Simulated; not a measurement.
H3BN, SMILES `[BH-]N` (lower singlet) (charge -1, multiplicity 1). This singlet lies 1.18 eV below the relaxed triplet at the level frozen-core CCSD(T)/aug-cc-pVTZ.

Cartesian coordinates (Å):
```xyz
5

B      0.8853    -0.4389     0.3009
N     -0.4669    -0.0963     0.0191
H      1.5964     0.4717    -0.1426
H     -1.2324    -0.6862     0.2848
H     -0.7824     0.7497    -0.4622
```
Charge -1, spin multiplicity 1.

The restricted HF start is unstable towards unrestricted orbitals.

Q: Give the natural occupations of the active orbitals, the CASSCF energy and the corrected energy for the program with frozen-core SC-NEVPT2@CASSCF(2e,2o)/aug-cc-pVTZ // PBE0-D3(BJ)/def2-TZVPD.

A: 
The natural occupations comes out as 1.73, 0.27. The CASSCF energy comes out as -80.8574 Ha. The corrected energy is -81.1737 Ha.
